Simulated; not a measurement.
Fractional charge and spin in the 7s shell of dubnium: the spin-up occupation runs from 0 to 1 and the spin-down occupation from 0 to 1; the fullest corner is Db+, [Rn] 5f14 6d(up 1, down 1) 7s(up 1, down 1). All-electron calculation, scalar-relativistic Kohn-Sham, r2SCAN, spin-polarised, spherical densities, finite nucleus; meta-GGA in the generalised Kohn-Sham scheme; Fermi nuclear charge, rms radius of each element as measured or else 0.836 A^(1/3) + 0.57 fm. Program: a radial shooting solver on a logarithmic mesh with Libxc functionals. Energy (eV) minus the two flat planes that join the four corners (they meet along the diagonal where the two added fractions sum to one electron); zero is where a piecewise linear energy would lie.

\begin{tabular}{lrrrrr}
down \ up & 0 & 0.25 & 0.5 & 0.75 & 1 \\ \hline
0 & 0.000 & -0.612 & -0.819 & -0.612 & 0.000 \\
0.25 & -0.612 & -0.705 & -0.399 & 0.312 & -0.563 \\
0.5 & -0.819 & -0.399 & 0.411 & -0.366 & -0.756 \\
0.75 & -0.612 & 0.312 & -0.366 & -0.660 & -0.569 \\
1 & 0.000 & -0.563 & -0.756 & -0.569 & 0.000 \\
\end{tabular}

Corners above the fullest one (they belong to Db2+ and the next ion): (up 1, down 0) 16.545 eV, (up 0, down 1) 16.545 eV, (up 0, down 0) 41.005 eV. With half an added electron in each spin the energy lies 0.411 eV from the planes, and with half an added electron in spin up alone -0.819 eV. The planes are only a guide here: the flat-plane condition holds for ground states with one frontier orbital, while this shell lies below other occupied shells, so the corners above the fullest one are inner-hole states and not the ground states of those ions.

Run times: 15 timed runs behind this took 0.34 to 3.9 s of wall time each (median 0.38 s), on one thread (processor not recorded).
